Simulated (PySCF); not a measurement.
**`CBr`: ΔSCF against reference XPS values**

What was measured (core binding energies): C 1s of C1 292.06 eV [1]; C 1s of C1 292.06 eV [2]. Sources and the comparison follow the method.

Compound: CH3Br.
Atom-mapped SMILES: `[CH3:1][Br:2]`

Geometry (PBE0-D3(BJ)/def2-TZVP, Å), atoms numbered from 1 in this order:
```xyz
5
CH3Br angstrom
C     -0.0907   -0.1353    0.0827
Br     0.9267    1.2087   -0.8616
H      0.6095   -0.7804    0.6051
H     -0.6640   -0.6970   -0.6489
H     -0.7474    0.3721    0.7832
```

Method used: delta-SCF UKS SCAN, pcX-3 on the ionised atom, pcseg-2 elsewhere, spin-free X2C in PySCF. Binding energies are ΔSCF values: E(core-ionised, relaxed orbitals) − E(ground state) at a fixed geometry, referred to the vacuum level.

```tsv
atom	environment	level	this calculation (eV)	reference (eV)	difference (eV)	source
C1	sp3 C–Br carbon	C 1s	292.04	292.06	-0.02	[1]
C1	sp3 C–Br carbon	C 1s	292.04	292.06	-0.02	[2]
```

[1] measured, gas; Thomas, Saethre, Boerve, Bozek, Huttula, Kukk, J. Phys. Chem. A 2004, 108, 4983 (carbon 1s photoelectron spectroscopy of halomethanes) Note: vertical.
[2] measured, gas; Wang, Chong, Molecules 2025, 30, 2887 (The role of exchange energy in modeling core-electron binding energies of strongly polar bonds) Note: vertical.

Question: How well does this level of theory reproduce the measurements here?

Answer: The one measured value differs by -0.02 eV, too little evidence for a typical error. The calculation is vertical and has no vibrational structure, and measured positions depend on the energy calibration.

No level of bromine is listed. Isolated species at its PBE0-D3(BJ)/def2-TZVP geometry, gas phase.

The run took 7.6 s on Arm Neoverse N1, one thread, shared host with 64 logical CPUs at a one-minute load of 47, and the process peaked at 0.54 GiB of memory.
